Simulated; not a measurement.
Reactions of CH$_{3}$BOS, SMILES `OB1CS1`.

Computed with an electronic-structure code on PBE0-D4/def2-TZVP structures; ΔE is electronic, products minus reactants. CCSD(T)/CBS adds triple-zeta CCSD(T) − MP2 to the extrapolated MP2 energy (def2 sets, frozen cores). This one scheme is used for every species, atoms too. Functionals use def2-TZVPP. Open shells (•) are unrestricted, without spin–orbit coupling. Spin–orbit coupling would lower the free atoms: a little for B, C, O, S. Elements past krypton have def2 core potentials. For Ga, Te outer-core shells are correlated without core-valence functions, so the limit isn't a true one: a few kJ/mol of doubt a bond, and 10 to 20 or more in all where bonds break to atoms. Scalar relativity is left out up to krypton. One conformer a species, not always the lowest.

| reaction | revPBE-D4 (eV) | ωB97M-V (eV) | CCSD(T)/def2-SVP (eV) | CCSD(T)/CBS(def2) (eV) |
| --- | --- | --- | --- | --- |
| `OB1CS1` + NH₃ → `NB1CS1` + H₂O | 0.00 | 0.02 | 0.10 | 0.00 |
| `OB1CS1` → B• + C• + 3 H• + O• + S• | 29.24 | 29.30 | 27.49 | 28.99 |
| `OB1CS1` + `[NH2][GaH2]` → `[GaH2][NH]B1CS1` + H₂O | -0.02 | 0.04 | 0.12 | -0.04 |
| `OB1CS1` + H₂ → `B1CS1` + H₂O | 0.97 | 0.94 | 1.07 | 0.85 |
| `OB1CS1` + H–F → `FB1CS1` + H₂O | -0.02 | -0.05 | -0.02 | -0.03 |
| `OB1CS1` + H₂Te → `[TeH]B1CS1` + H₂O | 0.43 | 0.59 | 0.73 | 0.39 |
| `OB1CS1` + HCl → `ClB1CS1` + H₂O | 0.28 | 0.37 | 0.44 | 0.30 |

Largest T1 diagnostic: 0.016, for `B1CS1`.

Wall-clock times of runs on species here (2 to 10 atoms): CCSD(T)/def2-SVP single point (14 runs), 0.1 to 11 s each on 2 to 4 threads; PBE0-D4/def2-TZVP vibrational analysis (14 runs), 0.15 s to 2.6 min each on 2 to 4 threads, plus one NVIDIA H100 GPU for one of the runs. They ran on various AMD EPYC, Arm Neoverse and Intel Xeon processors (where recorded). Some hosts and some GPUs were shared, so the times are rough. The program was a development build.
